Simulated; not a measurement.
Values are calculated unless marked as measured or tabulated.
The mean radii <r> (bohr) of the occupied orbitals of an atom or ion are listed with their occupations. Level of theory: scalar-relativistic Kohn-Sham, PBE, spin-polarised, spherical densities, finite nucleus; Fermi nuclear charge, rms radius of each element as measured or else 0.836 A^(1/3) + 0.57 fm (a radial shooting solver on a logarithmic mesh with Libxc functionals).

orbital  occ.      <r>
1s up       1  0.01480
1s down     1  0.01480
2s up       1  0.06222
2s down     1  0.06222
2p up       3  0.05719
2p down     3  0.05719
3s up       1   0.1605
3s down     1   0.1605
3p up       3   0.1635
3p down     3   0.1635
3d up       5   0.1484
3d down     5   0.1484
4s up       1   0.3501
4s down     1   0.3501
4p up       3   0.3749
4p down     3   0.3748
4d up       5   0.3909
4d down     5   0.3908
4f up       7   0.3959
4f down     7   0.3956
5s up       1   0.7435
5p up       3   0.8342
5p down     3   0.8357
5d up       5   0.9871
5d down     5   0.9903
6s up       1    1.547
6s down     1    1.549

Name the element and its charge. Open shells, if any, are filled with parallel spins first.

Answer. Z = 87, francium, charge +8: Fr8+ in [Kr] 4d10 4f14 5s1 5p6 5d10 6s2. The 1s radius gives Z: for a bare nucleus <r> = (2 gamma + 1)/(2Z) with gamma = sqrt(1 - (Z/c)^2), 0.01463 bohr for Z = 87, and screening makes it slightly larger (0.01480 here). The occupations add up to 79, and the charge is Z minus that.

Run time: the calculation behind this needed 0.37 s on one thread (processor not recorded).
